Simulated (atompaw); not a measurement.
**PBEsol PAW (atompaw) dataset for Au (Z = 79), scalar-relativistic all-electron reference.**

* Element: gold
* Generator: atompaw 4.2.0.5
* Type: PAW
* Functional: PBEsol
* Relativity: scalar-relativistic
* Frozen core: [Xe] 4f14
* Valence charge: 11
* Reference configuration: 5d9 6s2 6p0
* Partial waves: 6s (bound): rc 2.15 bohr; 6s channel at 0.1 Ry: rc 2.15 bohr; 6p (bound, empty): rc 2.75 bohr; 6p channel at 0.8 Ry: rc 2.75 bohr; 5d (bound): rc 2.75 bohr; 5d channel at -0.3 Ry: rc 0.65 bohr
* Local potential: bessel scheme, radius 2.60 bohr
* Core correction: smooth core density matched at 1.50 bohr
* Augmentation charge: besselshape compensation charge, radius 2.15 bohr; PAW radius 2.75 bohr; waves and projectors: custom polynom gramschmidtortho

All-electron outer shells of the reference configuration (PBEsol, scalar-relativistic, ld1.x):

```csv
shell,level (eV),outermost node (bohr),outermost maximum (bohr)
4f,-84.23,–,0.37
5p,-62.55,0.52,0.96
5d,-8.97,0.56,1.20
6s,-6.71,1.11,2.27
6p,-1.05,1.31,3.34
```

(1) Is a potential produced?

Results:

(1) No. atompaw 4.2.0.5 stopped with "atompaw: The overlap operator has at least one negative eigenvalue!": the overlap operator built from these waves and projectors is not positive definite.

Cost: the atompaw run behind this lasted 9.3 s of wall time on one thread (processor not recorded).
